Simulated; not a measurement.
**Abstraction of H: Si(SiH3)F3 + C2H7InN → Si(SiH2)F3 + C2H8InN**

Species: Si(SiH3)F3, singlet; C2H7InN `C[N](C)[InH]`, doublet; Si(SiH2)F3, doublet; C2H8InN `C[N](C)[InH2]`, singlet. A radical takes H: the energy is the difference in strength between the Si–H bond broken and the In–H bond made.

Shapes, held fixed at every level: PBE0-D4/def2-TZVP. Flexible molecules stand in one conformer, not always the lowest. Programs: an electronic-structure code. Electronic energies: no zero-point or thermal term.

```json
{"level": "HF/def2-TZVPP", "kind": "Hartree–Fock", "ΔE (kJ/mol)": "+75.3", "less CCSD(T)/def2-TZVPP": "+5.2", "core time (sum over the molecules)": "–"}
{"level": "PBE-D4/def2-TZVPP", "kind": "GGA", "ΔE (kJ/mol)": "+72.0", "less CCSD(T)/def2-TZVPP": "+1.9", "core time (sum over the molecules)": "47 s"}
{"level": "r2SCAN-D4/def2-TZVPP", "kind": "meta-GGA", "ΔE (kJ/mol)": "+69.8", "less CCSD(T)/def2-TZVPP": "-0.3", "core time (sum over the molecules)": "94 s"}
{"level": "B3LYP-D4/def2-TZVPP", "kind": "global hybrid", "ΔE (kJ/mol)": "+79.1", "less CCSD(T)/def2-TZVPP": "+9.0", "core time (sum over the molecules)": "84 s"}
{"level": "wB97X-V/def2-TZVPP", "kind": "range-separated hybrid", "ΔE (kJ/mol)": "+69.9", "less CCSD(T)/def2-TZVPP": "-0.2", "core time (sum over the molecules)": "2.4 min"}
{"level": "CCSD/def2-TZVPP", "kind": "coupled cluster or CI", "ΔE (kJ/mol)": "+70.3", "less CCSD(T)/def2-TZVPP": "+0.2", "core time (sum over the molecules)": "–"}
{"level": "CCSD(T)/def2-TZVPP", "kind": "coupled cluster or CI", "ΔE (kJ/mol)": "+70.1", "less CCSD(T)/def2-TZVPP": "0.0", "core time (sum over the molecules)": "32 min"}
```

The highest level, CCSD(T)/def2-TZVPP, gives ΔE = +70.1 kJ/mol; the levels span +69.8 to +79.1. The column of differences is taken from that level and isn't an error. No measured value is set beside it here. Open shells run unrestricted. For atoms past krypton def2 sets carry core potentials with scalar relativity. Outer-core shells of In are correlated, in sets that cover them unevenly. Core time is wall time times threads, on shared x86 and Arm servers, and rough.

Timing: 23 timed runs behind this (inputs of 7 to 12 atoms) took 2.3 s to 2.9 min of wall time each (median 8 s), on 2 to 4 threads of AMD EPYC 7R13 (where recorded), plus one NVIDIA H100 GPU for one of the runs. For example: PBE-D4/def2-TZVPP single point (4 runs), 2.3 to 8 s each on 2 to 4 threads; r2SCAN-D4/def2-TZVPP single point (4 runs), 4.2 to 18 s each on 2 to 4 threads; wB97X-V/def2-TZVPP single point (4 runs), 7.5 to 24 s each on 2 to 4 threads; CCSD(T)/def2-TZVPP single point (4 runs), 8 s to 2.9 min each on 2 to 4 threads, plus one NVIDIA H100 GPU for one of the runs. Each time covers all that its run computed. Some hosts and some GPUs were shared, and the program was a development build.
